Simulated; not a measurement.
System: H2SO, charge 0, triplet.
wB97X-D3(BJ)/def2-SVP geometry:
```xyz
4

S      0.4183     0.3122     0.6900
H     -0.2657    -0.6459    -0.1487
H     -0.4965     1.2747     0.4675
O     -0.7414    -0.7029    -1.4199
```
Charge 0, spin multiplicity 3.

Hartree-Fock and MP2 correlation energies in hartree. UHF or UKS for unpaired electrons; spin-orbit terms are left out. Correlated methods leave the cores frozen. No relativity. The UHF reference of H2OS (saddle point or complex, triplet) is spin-contaminated (<S^2> up to 0.04 over the pure value in the sets run).

```
basis        X       E(HF)  E(corr, MP2)
-----------  -  ----------  ------------
cc-pV(T+d)Z  3  -473.48603      -0.35440
cc-pV(Q+d)Z  4  -473.49544      -0.38601
cc-pV(5+d)Z  5  -473.49765      withheld
```

Question: Fit E(corr) = E∞ + A/X³ to X = 3 and 4, predict X = 5, and compare with the run.

Answer: A = (-0.35440 - (-0.38601))/(1/27 - 1/64) = 1.4763; E∞ = -0.38601 - A/64 = -0.40908; at X = 5, E∞ + A/125 = -0.39727. The run gave -0.39906, 1.79 mEh below the prediction. The same form on X = 4 and 5 gives E∞ = -0.41275, 3.68 mEh below the first estimate.
